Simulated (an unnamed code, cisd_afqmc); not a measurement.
Species: C2H2F2, charge 0, singlet. C2H2F2 (SMILES C=C(F)F).
B3LYP-D3(BJ)/def2-TZVP minimum from the unnamed code:
```xyz
6

C      1.3666    -0.1842    -0.0960
C      0.0659    -0.0089    -0.0046
F     -0.8303    -0.9779     0.0790
F     -0.5461     1.1633     0.0177
H      2.0191     0.6710    -0.1597
H      1.7731    -1.1820    -0.1067
```
Charge 0, spin multiplicity 1.

Atomisation energy term by term, kcal/mol (programs: unnamed code, cisd_afqmc). UHF or UKS for unpaired electrons; spin-orbit terms are left out. Cores are frozen in correlated methods. Rows without X2C or -DK are non-relativistic. AFQMC/CISD: phaseless, guided by CISD from CCSD amplitudes; bars are statistical, one sigma. Outlying blocks are dropped, and bars are widened where a walk drifts. Over all cases where full CI ran beside it in this data, AFQMC minus full CI had a median of +0.1 mEh and passed +0.4 mEh in a tenth of the cases. CBS(X,Y): correlation extrapolated as X^-3, Hartree-Fock from the larger set (Q,5: extrapolated as (X+1)exp(-9√X)). A bracket is a step between two methods taken in the basis named. 'core' is core correlation in cc-pwCVTZ, 'X2C' scalar relativity in cc-pVTZ-DK, both at CCSD(T). Where a partner has so few electrons that a lower coupled-cluster level is exact, that level stands in.

| term | basis | kcal/mol |
|---|---|---|
| Hartree-Fock | CBS(cc-pVQZ,cc-pV5Z) | 412.30 |
| CCSD correlation | CBS(cc-pVQZ,cc-pV5Z) | 158.65 |
| (T) | CBS(cc-pVQZ,cc-pV5Z) | 13.24 |
| CCSDT(Q) - CCSD(T) | cc-pVDZ | 0.76 |
| core correlation | cc-pwCVTZ | 2.48 |
| scalar relativity | X2C, cc-pVTZ-DK | -0.68 |
| minus zero-point energy | B3LYP-D3(BJ)/def2-TZVP, harmonic | -22.96 |
| sum: D0 |  | 563.8 |

The step beyond CCSD(T) by other levels: AFQMC/CISD in cc-pVTZ 0.61 ± 0.26 kcal/mol.
